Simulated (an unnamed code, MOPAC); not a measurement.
Al7N7H20 nanodot, neutral singlet in the gas phase. 

Cartesian coordinates (Å):
```xyz
34

N     -1.6295     0.6824     0.3163
Al    -0.9017    -0.5133     1.6641
Al    -0.5130     1.6640    -0.9017
N      0.3163    -1.6296     0.6822
N      0.6824     0.3164    -1.6299
Al     1.6640    -0.9015    -0.5134
Al    -2.7767    -0.7388    -0.4207
N     -1.6857    -1.6857    -1.6854
Al    -0.4207    -2.7767    -0.7389
Al    -0.7391    -0.4208    -2.7767
N      0.3942     0.7292     2.6668
N      0.7292     2.6668     0.3942
Al     1.7309     1.7308     1.7308
N      2.6668     0.3942     0.7291
H     -2.2892     1.3534     0.7458
H     -1.6215    -0.9897     3.0191
H     -0.9895     3.0190    -1.6218
H      0.7460    -2.2892     1.3531
H      1.3532     0.7458    -2.2898
H      3.0190    -1.6217    -0.9898
H     -4.2530    -0.3104    -0.8581
H     -2.5752    -1.6930     0.9163
H     -2.2818    -2.2817    -2.2815
H      0.9161    -2.5755    -1.6933
H     -0.8582    -4.2530    -0.3102
H     -0.3106    -0.8585    -4.2530
H     -1.6934     0.9161    -2.5754
H     -0.2230     1.3418     3.2245
H      0.8081     0.1211     3.3922
H      0.1207     3.3919     0.8083
H      1.3416     3.2249    -0.2228
H      2.6572     2.6570     2.6571
H      3.2242    -0.2233     1.3417
H      3.3923     0.8079     0.1211
```
Charge 0, multiplicity 1.

All levels are single points at this geometry (PBE-D3(BJ)/def2-SVP); Pople sets use spherical d functions. Orbital energies aren't observables, and empty levels follow the basis.

PBE-D3(BJ)/def2-SVP in the unnamed code gives dipole (D) = 7.68.

**Question.** Estimate the dipole (D) from each of these levels: PBE0-D3(BJ)/def2-SVP in the unnamed code; AM1 in MOPAC; PM3 in MOPAC; PM6 in MOPAC; PM7 in MOPAC.

**Answer.** 
```csv
level,dipole (D)
PBE0-D3(BJ)/def2-SVP in the unnamed code,7.86
AM1 in MOPAC,11.23
PM3 in MOPAC,11.78
PM6 in MOPAC,9.50
PM7 in MOPAC,7.46
```
